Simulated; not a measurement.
Someone meant to run SVWN5/def2-SV(P) on H$_{2}$O$_{4}$W, charge -1, doublet, at a GFN2-xTB geometry (such geometries of metal compounds can be far from the true shape) (the multiplicity is a formal guess) (core potentials on W) (a gas-phase anion, which may not be bound at this level).

The input:
Input:
```yaml
crystal:
  periodic: [false, false, false]
  atoms:
    - {symbol: W, position_ang: [0.12129397, 0.00052045, 0.01790949]}
    - {symbol: O, position_ang: [1.24988859, 0.00220105, -1.27391859]}
    - {symbol: O, position_ang: [0.82836272, 0.00671635, 1.58077987]}
    - {symbol: O, position_ang: [-1.32346865, -1.06762787, -0.99928424]}
    - {symbol: H, position_ang: [-0.98939515, -1.08854339, -1.90547988]}
    - {symbol: O, position_ang: [-1.56470651, 1.05523523, 0.57283479]}
    - {symbol: H, position_ang: [-1.50696793, 1.07783194, 1.53688289]}
basis:
  gaussian:
    orbitals: def2-SV_P_.json
hamiltonian:
  xc: {name: SVWN5}
total_charge: -1
magnetization: {spin_polarized: true, initial_magnetization: 2}
```
The basis file holds def2-SV(P) in the JSON format of the Basis Set Exchange.

What the program printed (banner, timings and long lists left out):

```
Error: a molecule whose nuclei and cores have a total charge of 48 cannot have a net charge of -1 together with 2 unpaired electrons
```

Q: What went wrong, and how is it mended?

A: initial_magnetization was given the multiplicity, not the unpaired electrons. The program stops before any SCF cycle: `Error: a molecule whose nuclei and cores have a total charge of 48 cannot have a net charge of -1 together with 2 unpaired electrons`. Mend: 1.
```diff
 total_charge: -1
-magnetization: {spin_polarized: true, initial_magnetization: 2}
+magnetization: {spin_polarized: true, initial_magnetization: 1}
```
The mended run converges to -366.88666 Eh.
